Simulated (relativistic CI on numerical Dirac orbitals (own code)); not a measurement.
# Sensitivity of the levels of Ts LXII to α and to the nuclear radius

Method of calculation: Dirac-Coulomb-Breit CI, separate exchange-only KLI orbitals for each configuration, derivatives by finite differences, unscaled Slater integrals, QED left out (own radial code, finite nucleus).

CI space (outside the closed core [Ar] 3d10 4p6): 4s²4d¹⁰4f¹⁰, 4s²4d⁹4f¹¹, 4s²4d¹⁰4f⁸5s², 4s4d¹⁰4f¹¹, 4d¹⁰4f¹². Levels of other configurations are missing.

With x = (α/α₀)² − 1 an excitation energy changes as ω = ω₀ + qx; K = 2q/ω₀ is the relative enhancement. Terms are leading LS components, so labels can repeat. The field-shift factor is F = δν/δ⟨r²⟩ for the transition from the lowest level.

Lowest level 4s²4d¹⁰4f¹⁰ ⁵I8.

```csv
Level,ω₀ (cm⁻¹),q (cm⁻¹),K,F (GHz/fm²)
4s²4d¹⁰4f¹⁰ ³G5,76952,5148,0.134,9.15
4s²4d¹⁰4f¹⁰ ³D2,88338,5774,0.131,9.82
4s²4d¹⁰4f¹⁰ ³H6,133850,15470,0.231,20.6
4s²4d¹⁰4f¹⁰ ³F4,152595,15600,0.205,21.9
4s²4d¹⁰4f¹⁰ ³F4,159439,11690,0.147,20.7
4s²4d¹⁰4f¹⁰ ¹D2,225729,23750,0.21,33
4s²4d¹⁰4f¹⁰ ³P0,344559,39000,0.226,52.9
4s²4d¹⁰4f¹⁰ ⁵I7,389335,375600,1.93,217
4s²4d¹⁰4f¹⁰ ⁵I8,423516,364400,1.72,217
4s²4d¹⁰4f¹⁰ ⁵F5,461893,381600,1.65,227
4s²4d¹⁰4f¹⁰ ³G4,464458,378600,1.63,225
4s²4d¹⁰4f¹⁰ ³L9,468651,360500,1.54,221
4s²4d¹⁰4f¹⁰ ³H6,470061,378100,1.61,227
4s²4d¹⁰4f¹⁰ ⁵F3,479301,379900,1.59,227
4s²4d¹⁰4f¹⁰ ³D1,480347,379400,1.58,227
4s²4d¹⁰4f¹⁰ ⁵S2,481167,379600,1.58,227
4s²4d¹⁰4f¹⁰ ³I7,502067,370600,1.48,228
4s²4d¹⁰4f¹⁰ ³M10,503440,358400,1.42,225
4s²4d¹⁰4f¹⁰ ⁵G5,507447,387400,1.53,234
4s²4d¹⁰4f¹⁰ ⁵D4,522225,378400,1.45,232
4s²4d¹⁰4f¹⁰ ³F3,524713,382600,1.46,233
4s²4d¹⁰4f¹⁰ ¹I6,537927,372900,1.39,232
4s²4d¹⁰4f¹⁰ ³G5,545866,374400,1.37,233
```

At this charge energies of transitions that change n are usually good to better than 1 %, and those within a shell (Δn = 0) to a few per cent.
